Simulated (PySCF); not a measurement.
# Finite-field polarisability of Ru²⁺ (ruthenium, charge +2)

[Kr] 4d6, high-spin 5D determinant. Calculation: PySCF 2.14, in def2-TZVPPD with the def2 core potential (28 electrons) (6s4p3d2f1g, 56 functions); scalar relativity through the core potential. Frozen: 4s2 4p6. Energy changes in a uniform field (μhartree):

| axis | F (au) | HF | MP2 | CCSD | CCSD(T) |
| --- | --- | --- | --- | --- | --- |
| x | 0.0054 | -98.723 | -100.996 | -101.476 | -101.948 |
| x | 0.0108 | -394.976 | -404.076 | -405.998 | -407.886 |
| z | 0.0058 | -100.173 | -101.150 | -101.663 | -101.988 |
| z | 0.0116 | -400.821 | -404.735 | -406.792 | -408.095 |

By symmetry the remaining axis equals x.

Q: Derive α along x at CCSD(T) from the two fields.

A: With ΔE = −αF²/2 − γF⁴/24, α = −(16 ΔE(F) − ΔE(2F))/(6F²) = 6.992 bohr³.

Q: And the mean polarisability at each level?

A: The components xx, yy, zz at CCSD(T) are 6.992, 6.992, 6.063, the third axis being equal by symmetry to one of the two computed. Means: HF 6.499, MP2 6.622, CCSD 6.654, CCSD(T) 6.682 bohr³.
